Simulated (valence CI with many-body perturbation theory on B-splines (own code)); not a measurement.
## E1 line list for Lv¹⁰⁹⁺

Computed by relativistic CI+MBPT: five valence electrons over a frozen Dirac-Fock core [He], radial functions for each j: 11 s, 11 p, 10 d, 8 f, 5 g, 2 h, with the one-electron correlation potential Σ1 (screened to all orders), the two-electron term Σ2, the three-electron term Σ3, Breit, model QED; selected single and double excitations, second order for the rest, scaled by the run's own slope (own B-spline code, finite nucleus).

No measured spectrum was set against this ion. As an estimate, large intervals hold to a few tenths of a per cent, small ones and those within an open d or f shell to about a per cent. Among the levels kept, up to 5200 cm⁻¹ of a level comes from second order outside the variational space, and about a tenth of that is noise between levels of different J, which matters for small intervals. The start configuration was taken from a lighter ion of the sequence.

Lines 51 to 100 of 600 in falling wavelength, among levels below 40292 eV, chosen from the strongest by gf and those to the six lowest levels. Wavelengths and rates use the calculated energies. Electric multipoles are in the length gauge, E1 and E2 with the static RPA response of the core. Weak lines are less certain than strong ones. Lines between different terms over intervals too small for the method are left out, as are lines whose strength nearly cancels. The highest levels of a list are the least certain.

Levels are named by their leading jj configuration (3d3/2^4 stands for four electrons in 3d with j = 3/2), which in mixed levels can hold well under half, so a name can repeat and another be missing. Letters in brackets count levels of one name in rising energy.

```tsv
λ vac (nm)	Upper	Lower	A (s⁻¹)	S (a.u.)
3.200	(2s^2 2p1/2^2 4d5/2) J=5/2	(2s^2 2p1/2^2 4p3/2) J=3/2	8.23e+11	7.98e-02
2.977	(2s 2p1/2^2 2p3/2 3d5/2) J=7/2 [b]	(2s^2 2p1/2^2 6d5/2) J=5/2	1.16e+10	1.21e-03
2.674	(2s 2p1/2 2p3/2^3) J=5/2	(2s^2 2p3/2^3) J=3/2	1.66e+10	9.39e-04
2.597	(2s 2p1/2^2 2p3/2 3d3/2) J=7/2	(2s^2 2p1/2 2p3/2 3d3/2) J=5/2 [b]	1.68e+10	1.16e-03
2.581	(2s 2p1/2^2 2p3/2 3d5/2) J=9/2	(2s^2 2p1/2 2p3/2 3d5/2) J=9/2	1.36e+10	1.15e-03
2.572	(2s^2 2p1/2^2 6d3/2) J=3/2	(2s^2 2p1/2^2 6p1/2) J=1/2	6.85e+12	2.30e-01
2.562	(2s 2p1/2^2 2p3/2 3d5/2) J=7/2 [a]	(2s^2 2p1/2 2p3/2 3d5/2) J=7/2 [b]	1.27e+10	8.41e-04
2.556	(2s^2 2p1/2^2 6p3/2) J=3/2	(2s^2 2p1/2^2 6s) J=1/2	6.95e+12	2.29e-01
2.553	(2s 2p1/2^2 2p3/2 3d5/2) J=9/2	(2s^2 2p1/2 2p3/2 3d5/2) J=7/2 [a]	2.72e+10	2.24e-03
2.549	(2s 2p1/2^2 2p3/2 3d5/2) J=7/2 [a]	(2s^2 2p1/2 2p3/2 3d5/2) J=5/2 [b]	1.98e+10	1.29e-03
2.518	(2s 2p1/2^2 2p3/2 3s) J=5/2	(2s^2 2p1/2 2p3/2 3s) J=5/2	1.60e+10	7.57e-04
2.511	(2s 2p1/2^2 2p3/2 3d3/2) J=5/2 [a]	(2s^2 2p1/2 2p3/2 3d3/2) J=3/2 [a]	1.18e+10	5.51e-04
2.502	(2s 2p1/2^2 2p3/2 3p3/2) J=7/2	(2s^2 2p1/2 2p3/2 3p3/2) J=7/2	1.46e+10	9.05e-04
2.501	(2s 2p1/2^2 2p3/2 3p3/2) J=5/2 [a]	(2s^2 2p1/2 2p3/2 3p3/2) J=5/2 [b]	1.20e+10	5.58e-04
2.497	(2s 2p1/2^2 2p3/2 3p3/2) J=5/2 [a]	(2s^2 2p1/2 2p3/2 3p3/2) J=3/2 [b]	1.44e+10	6.66e-04
2.494	(2s 2p1/2^2 2p3/2 3p3/2) J=7/2	(2s^2 2p1/2 2p3/2 3p3/2) J=5/2 [a]	1.71e+10	1.05e-03
2.493	(2s 2p1/2^2 2p3/2 3d3/2) J=7/2	(2s^2 2p1/2 2p3/2 3d3/2) J=7/2	1.49e+10	9.13e-04
2.487	(2s 2p1/2^2 2p3/2 3s) J=5/2	(2s^2 2p1/2 2p3/2 3s) J=3/2 [a]	1.32e+10	6.03e-04
2.476	(2s 2p1/2^2 2p3/2 3d3/2) J=5/2 [a]	(2s^2 2p1/2 2p3/2 3d3/2) J=5/2 [a]	1.66e+10	7.45e-04
2.464	(2s 2p1/2^2 2p3/2 3d5/2) J=5/2 [a]	(2s^2 2p1/2 2p3/2 3d5/2) J=5/2 [a]	1.67e+10	7.41e-04
2.462	(2s 2p1/2^2 2p3/2 3d5/2) J=5/2 [a]	(2s^2 2p1/2 2p3/2 3d5/2) J=3/2 [a]	1.82e+10	8.07e-04
2.441	(2s 2p1/2^2 2p3/2 3d5/2) J=1/2	(2s^2 2p1/2 2p3/2 3d5/2) J=3/2 [b]	3.79e+10	5.44e-04
2.426	(2s^2 2p1/2^2 6p3/2) J=3/2	(2s 2p1/2^2 2p3/2 3p3/2) J=1/2 [a]	2.58e+10	7.26e-04
2.388	(2s 2p1/2^2 2p3/2 3p1/2) J=5/2	(2s^2 2p1/2 2p3/2 3p1/2) J=5/2	1.85e+10	7.45e-04
2.386	(2s 2p1/2^2 2p3/2 3p3/2) J=3/2 [a]	(2s^2 2p1/2 2p3/2 3p3/2) J=3/2 [a]	1.99e+10	5.35e-04
2.383	(2s 2p1/2^2 2p3/2 3p3/2) J=3/2 [a]	(2s^2 2p1/2 2p3/2 3p3/2) J=1/2 [a]	1.61e+10	4.30e-04
2.382	(2s 2p1/2^2 2p3/2 3p1/2) J=5/2	(2s^2 2p1/2 2p3/2 3p1/2) J=3/2 [a]	9.32e+09	3.73e-04
2.359	(2s 2p1/2^2 2p3/2 3d5/2) J=3/2 [a]	(2s^2 2p1/2 2p3/2 3d5/2) J=5/2 [a]	2.50e+10	6.47e-04
2.331	(2s 2p1/2^2 2p3/2 3p1/2) J=3/2 [a]	(2s^2 2p1/2 2p3/2 3p1/2) J=3/2 [a]	2.42e+10	6.04e-04
2.328	(2s 2p1/2^2 2p3/2 3p1/2) J=3/2 [a]	(2s^2 2p1/2 2p3/2 3p1/2) J=1/2	2.41e+10	6.01e-04
2.218	(2s 2p1/2^2 2p3/2^2) J=5/2	(2s^2 2p1/2 2p3/2^2) J=5/2	2.50e+10	8.08e-04
2.187	(2s 2p1/2^2 2p3/2^2) J=5/2	(2s^2 2p1/2 2p3/2^2) J=3/2	3.05e+10	9.45e-04
2.183	(2s 2p1/2^2 2p3/2 3p3/2) J=1/2 [a]	(2s^2 2p1/2 2p3/2 3p3/2) J=3/2 [a]	3.58e+10	3.68e-04
1.973	(2s 2p1/2 2p3/2^3) J=3/2 [b]	(2s^2 2p3/2^3) J=3/2	2.94e+10	4.46e-04
1.956	(2s 2p1/2 2p3/2^3) J=1/2	(2s^2 2p3/2^3) J=3/2	4.14e+10	3.06e-04
1.940	(2p1/2^2 2p3/2^3) J=3/2	(2s 2p1/2 2p3/2^3) J=1/2	3.29e+10	4.74e-04
1.937	(2s 2p1/2^2 2p3/2 3d5/2) J=3/2 [b]	(2s^2 2p1/2 2p3/2 3d5/2) J=1/2	3.89e+10	5.58e-04
1.936	(2s 2p1/2^2 2p3/2 3d5/2) J=7/2 [b]	(2s^2 2p1/2 2p3/2 3d5/2) J=5/2 [b]	1.44e+10	4.12e-04
1.925	(2s 2p1/2^2 2p3/2 3d5/2) J=3/2 [b]	(2s^2 2p1/2 2p3/2 3d5/2) J=3/2 [b]	3.42e+10	4.82e-04
1.924	(2p1/2^2 2p3/2^3) J=3/2	(2s 2p1/2 2p3/2^3) J=3/2 [b]	4.79e+10	6.73e-04
1.918	(2s 2p1/2^2 2p3/2 3d3/2) J=3/2 [b]	(2s^2 2p1/2 2p3/2 3d3/2) J=3/2 [b]	2.38e+10	3.31e-04
1.904	(2s 2p1/2^2 2p3/2^2) J=1/2	(2s^2 2p1/2 2p3/2^2) J=1/2	8.57e+10	5.84e-04
1.894	(2s 2p1/2^2 2p3/2 3d3/2) J=5/2 [b]	(2s^2 2p1/2 2p3/2 3d3/2) J=5/2 [b]	1.82e+10	3.66e-04
1.871	(2s 2p1/2^2 2p3/2 3d5/2) J=5/2 [b]	(2s^2 2p1/2 2p3/2 3d5/2) J=7/2 [b]	5.51e+10	1.07e-03
1.864	(2s 2p1/2^2 2p3/2 3d5/2) J=5/2 [b]	(2s^2 2p1/2 2p3/2 3d5/2) J=5/2 [b]	2.32e+10	4.45e-04
1.854	(2s 2p1/2^2 2p3/2 3p3/2) J=3/2 [b]	(2s^2 2p1/2 2p3/2 3p3/2) J=5/2 [b]	5.85e+10	7.37e-04
1.849	(2s 2p1/2^2 2p3/2 3s) J=1/2	(2s^2 2p1/2 2p3/2 3s) J=3/2 [b]	6.27e+10	3.92e-04
1.838	(2s 2p1/2^2 2p3/2 3d3/2) J=5/2 [b]	(2s^2 2p1/2 2p3/2 3d3/2) J=7/2	6.57e+10	1.21e-03
1.821	(2s 2p1/2^2 2p3/2 3d5/2) J=7/2 [b]	(2s^2 2p1/2 2p3/2 3d5/2) J=9/2	6.28e+10	1.50e-03
1.816	(2s 2p1/2^2 2p3/2 3d3/2) J=3/2 [b]	(2s^2 2p1/2 2p3/2 3d3/2) J=5/2 [a]	4.82e+10	5.70e-04
```

The run behind this needed 72 s on one thread of Arm Neoverse V1. The host was shared with other jobs.
